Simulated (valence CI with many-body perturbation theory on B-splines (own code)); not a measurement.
# Md⁸⁷⁺: calculated level list

Level of theory: relativistic CI+MBPT: four valence electrons over a frozen Dirac-Fock core [Ne], a basis of 9 s, 9 p, 8 d, 6 f, 3 g, 1 h functions for each j, with the one-electron correlation potential Σ1 (screened to all orders), the two-electron term Σ2, the three-electron term Σ3, Breit, model QED; selected single and double excitations, second order for the rest, scaled by the run's own slope (own B-spline code, finite nucleus).

The last digits are not significant, and no measured levels were compared; by estimate large intervals hold to a few tenths of a per cent, small ones and those within an open d or f shell to about a per cent.

Levels 1 to 45 of 46, with energies above the lowest level, (3s^2 3p1/2^2) J=0. "Leading %" is the weight of the configuration and term that name the level; weights of strongly mixed levels are sums over their largest components and can fall short, so below about 35 % the name and the second component can differ from the true leading terms, or belong to a minority configuration. In the jj column 3d3/2^4 stands for four electrons in 3d with j = 3/2.

```csv
No.,Configuration,Term,J,E (× 10³ cm⁻¹),Leading %,Second component,Leading jj
1,3s²3p²,³P,0,0.00,67,33 % 3s²3p² ¹S,3s^2 3p1/2^2 (100 %)
2,3s²3p²,³P,1,13539,100,,3s^2 3p1/2 3p3/2 (100 %)
3,3s²3p²,¹D,2,13638,66,34 % 3s²3p² ³P,3s^2 3p1/2 3p3/2 (100 %)
4,3s3p³,³P°,2,15865,48,23 % 3s3p³ ⁵S°,3s 3p1/2^2 3p3/2 (97 %)
5,3s3p³,¹P°,1,16122,22,21 % 3s3p³ ³D°,3s 3p1/2^2 3p3/2 (69 %)
6,3s²3p3d,³F°,2,16176,73,19 % 3s²3p3d ¹D°,3s^2 3p1/2 3d3/2 (97 %)
7,3s²3p3d,³D°,1,16818,35,22 % 3s²3p3d ¹P°,3s^2 3p1/2 3d3/2 (69 %)
8,3s3p²3d,³D,1,18562,48,34 % 3s3p²3d ⁵F,3s 3p1/2^2 3d3/2 (100 %)
9,3s3p²3d,³D,2,18658,30,15 % 3s3p²3d ³F,3s 3p1/2^2 3d3/2 (100 %)
10,3s²3p3d,³P°,2,19165,47,35 % 3s²3p3d ³D°,3s^2 3p1/2 3d5/2 (99 %)
11,3s²3p3d,³F°,3,19197,47,31 % 3s²3p3d ¹F°,3s^2 3p1/2 3d5/2 (100 %)
12,3s3p²3d,³D,3,21497,39,16 % 3s3p²3d ⁵D,3s 3p1/2^2 3d5/2 (100 %)
13,3s3p²3d,³D,2,21676,26,24 % 3s3p²3d ³F,3s 3p1/2^2 3d5/2 (100 %)
14,3s²3p²,³P,2,27284,66,34 % 3s²3p² ¹D,3s^2 3p3/2^2 (99 %)
15,3s²3p²,¹S,0,27527,66,32 % 3s²3p² ³P,3s^2 3p3/2^2 (99 %)
16,3s3p³,³D°,2,29254,50,44 % 3s3p³ ⁵S°,3s 3p1/2 3p3/2^2 (94 %)
17,3s3p³,³D°,3,29495,95,,3s 3p1/2 3p3/2^2 (95 %)
18,3s3p³,³P°,0,29582,77,23 % 3s²3p3d ³P°,3s 3p1/2 3p3/2^2 (77 %)
19,3s3p³,¹D°,2,29727,45,20 % 3s²3p3d ³D°,3s 3p1/2 3p3/2^2 (58 %)
20,3s3p³,³P°,1,29768,23,19 % 3s²3p3d ³P°,3s 3p1/2 3p3/2^2 (67 %)
21,3s3p³,³P°,1,29958,35,26 % 3s3p³ ³S°,3s 3p1/2 3p3/2^2 (99 %)
22,3s²3p3d,³F°,3,30180,49,38 % 3s²3p3d ¹F°,3s^2 3p3/2 3d3/2 (95 %)
23,3s²3p3d,³P°,0,30326,76,23 % 3s3p³ ³P°,3s^2 3p3/2 3d3/2 (76 %)
24,3s²3p3d,³P°,1,30328,36,27 % 3s²3p3d ³D°,3s^2 3p3/2 3d3/2 (67 %)
25,3s3p³,¹D°,2,30353,32,29 % 3s²3p3d ³D°,3s^2 3p3/2 3d3/2 (53 %)
26,3s3p²3d,⁵F,2,31762,36,15 % 3s3p²3d ³F,3s 3p1/2 3p3/2 3d3/2 (88 %)
27,3s3p²3d,⁵D,0,31818,77,14 % 3s3p²3d ³P,3s 3p1/2 3p3/2 3d3/2 (97 %)
28,3s3p²3d,⁵D,1,31842,48,24 % 3s3p²3d ⁵F,3s 3p1/2 3p3/2 3d3/2 (100 %)
29,3s3p²3d,⁵F,3,31913,39,36 % 3s3p²3d ³F,3s 3p1/2 3p3/2 3d3/2 (99 %)
30,3s3p²3d,³G,4,32125,33,22 % 3s3p²3d ¹G,3s 3p1/2 3p3/2 3d3/2 (99 %)
31,3p⁴,³P,2,32132,33,16 % 3p⁴ ¹D,3p1/2^2 3p3/2^2 (49 %)
32,3s3p²3d,³F,2,32268,49,12 % 3s²3d² ³F,3s 3p1/2 3p3/2 3d3/2 (82 %)
33,3p⁴,¹S,0,32326,37,19 % 3p⁴ ³P,3p1/2^2 3p3/2^2 (56 %)
34,3s3p²3d,³D,3,32394,27,22 % 3s3p²3d ¹F,3s 3p1/2 3p3/2 3d3/2 (99 %)
35,3s3p²3d,³P,1,32457,25,18 % 3s3p²3d ⁵P,3s 3p1/2 3p3/2 3d3/2 (99 %)
36,3s3p²3d,³G,3,32483,31,19 % 3s3p²3d ³F,3s 3p1/2 3p3/2 3d3/2 (99 %)
37,3s3p²3d,³D,1,32498,45,14 % 3s3p²3d ⁵P,3s 3p1/2 3p3/2 3d3/2 (100 %)
38,3s3p²3d,³D,2,32550,17,12 % 3p⁴ ³P,3s 3p1/2 3p3/2 3d3/2 (80 %)
39,3s²3p3d,³F°,4,32636,99,,3s^2 3p3/2 3d5/2 (99 %)
40,3s²3p3d,¹D°,2,32768,44,43 % 3s²3p3d ³P°,3s^2 3p3/2 3d5/2 (99 %)
41,3s²3d²,³F,2,32801,22,20 % 3s3p²3d ³F,3s 3p1/2 3p3/2 3d3/2 (51 %)
42,3s3p²3d,³D,1,32857,36,27 % 3s3p²3d ¹P,3s 3p1/2 3p3/2 3d3/2 (99 %)
43,3s²3d²,³P,0,32899,24,22 % 3p⁴ ¹S,3s^2 3d3/2^2 (37 %)
44,3s²3p3d,³D°,3,32991,67,30 % 3s²3p3d ¹F°,3s^2 3p3/2 3d5/2 (98 %)
45,3s²3p3d,¹P°,1,33131,61,28 % 3s²3p3d ³P°,3s^2 3p3/2 3d5/2 (99 %)
```

The ionisation energy to 3s²3p ²P°1/2 of the next ion comes out as 14566 eV (NIST: 14560 ± 250 eV (theoretical)). All 46 levels together are meant to be complete up to 33418 × 10³ cm⁻¹.

The calculation behind this took 31 s of wall time on one thread of Arm Neoverse V1. The host was shared with other jobs.
